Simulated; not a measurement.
Values are calculated unless marked as measured or tabulated.
Species: Cm I. Configuration: [Rn] 5f6.5 6d2 7s1.5 (fractional occupations, a model configuration). Level of theory: scalar-relativistic Kohn-Sham, LDA (Slater exchange, Perdew-Wang correlation), spin-unpolarised, spherical densities, finite nucleus; Fermi nuclear charge, rms radius 5.8153 fm (a radial shooting solver on a logarithmic mesh with Libxc functionals).

Radial electron density D(r) = 4 pi r^2 rho(r):

| r (bohr) | D(r) (e/bohr) |
|---|---|
| 0.0005249 | 11.93 |
| 0.0007229 | 18.25 |
| 0.0009955 | 27.44 |
| 0.001371 | 40.37 |
| 0.001888 | 57.69 |
| 0.0026 | 79.27 |
| 0.003552 | 102.7 |
| 0.004892 | 125.0 |
| 0.006736 | 138.8 |
| 0.009277 | 138.7 |
| 0.01278 | 127.8 |
| 0.01759 | 123.8 |
| 0.02423 | 146.4 |
| 0.03337 | 183.1 |
| 0.04595 | 185.6 |
| 0.06328 | 155.0 |
| 0.08645 | 164.6 |
| 0.119 | 183.5 |
| 0.1639 | 131.8 |
| 0.2258 | 124.0 |
| 0.3109 | 127.2 |
| 0.4282 | 65.38 |
| 0.5897 | 45.55 |
| 0.812 | 34.31 |
| 1.118 | 18.54 |
| 1.54 | 10.69 |
| 2.121 | 4.619 |
| 2.897 | 1.792 |
| 3.99 | 0.7959 |
| 5.495 | 0.2553 |
| 7.567 | 0.03962 |
| 10.42 | 0.002514 |

D(r) has 4 maxima, at r = 0.00784, 0.0398, 0.112, 0.274 bohr, and minima at 0.0161, 0.0702, 0.195 bohr, inside which lie 1.82, 10.78, 30.15 electrons.

Run time: the calculation behind this took 0.18 s of wall time on one thread (processor not recorded).
